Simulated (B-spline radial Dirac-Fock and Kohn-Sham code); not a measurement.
## Dipole and non-dipole photoemission parameters of Bh 6p3/2

System: the free bohrium atom, [Rn] 5f14 6d5 7s2 (predicted ground configuration); threshold 42.37 eV (orbital energy of the model). Method: Dirac-Hartree-Slater photoionisation with a Latter tail; cross sections with all multipoles, angular parameters from the dipole term and its interference with E2. Computed with a radial atomic solver.

For linearly polarised light dσ/dΩ = σ/(4π) [1 + β P₂(cos θ) + (δ + γ cos²θ) sin θ cos φ], with θ from the polarisation vector and φ the angle between the beam and the projection of the electron momentum on the plane normal to the polarisation.

| hν (eV) | σ (kb) | β | γ | δ |
| --- | --- | --- | --- | --- |
| 56.4 | 3210 | 1.881 | -0.071 | 0.009 |
| 60.2 | 2610 | 1.921 | -0.030 | 0.009 |
| 80 | 1030 | 1.718 | 0.223 | -0.009 |
| 94 | 624 | 1.393 | 0.328 | -0.021 |
| 100 | 521 | 1.241 | 0.352 | -0.025 |
| 113 | 374 | 0.911 | 0.366 | -0.029 |
| 247 | 90.5 | -0.427 | -0.040 | 0.029 |
| 263 | 83.3 | -0.422 | -0.059 | 0.034 |
| 280 | 76.9 | -0.406 | -0.072 | 0.039 |
| 300 | 70.4 | -0.376 | -0.080 | 0.044 |
| 353 | 57.5 | -0.269 | -0.073 | 0.053 |
| 397 | 49.8 | -0.172 | -0.049 | 0.057 |
| 400 | 49.4 | -0.165 | -0.047 | 0.057 |
| 733 | 23.2 | 0.404 | 0.193 | 0.046 |
| 987 | 15.5 | 0.659 | 0.307 | 0.031 |
| 1140 | 12.7 | 0.772 | 0.346 | 0.023 |
| 1480 | 8.64 | 0.957 | 0.379 | 0.008 |
| 2440 | 3.91 | 1.247 | 0.299 | -0.011 |
| 2984.4 | 2.78 | 1.342 | 0.223 | -0.013 |
| 3730 | ? | ? | ? | ? |
| 6000 | 0.782 | 1.595 | -0.031 | 0.001 |
| 6290 | 0.714 | 1.609 | -0.037 | 0.003 |
| 6800 | 0.612 | 1.629 | -0.043 | 0.007 |
| 7820 | 0.462 | 1.663 | -0.035 | 0.014 |
| 7970 | 0.445 | 1.667 | -0.032 | 0.015 |
| 8080 | 0.433 | 1.671 | -0.029 | 0.016 |
| 9100 | 0.339 | 1.696 | 0.004 | 0.022 |
| 9251.7 | 0.327 | 1.699 | 0.011 | 0.023 |
| 12000 | 0.188 | 1.744 | 0.170 | 0.036 |

**Question.** Give the values at 3730 eV.

**Answer.** σ = 1.89 kb, β = 1.436, γ = 0.128, δ = -0.012.
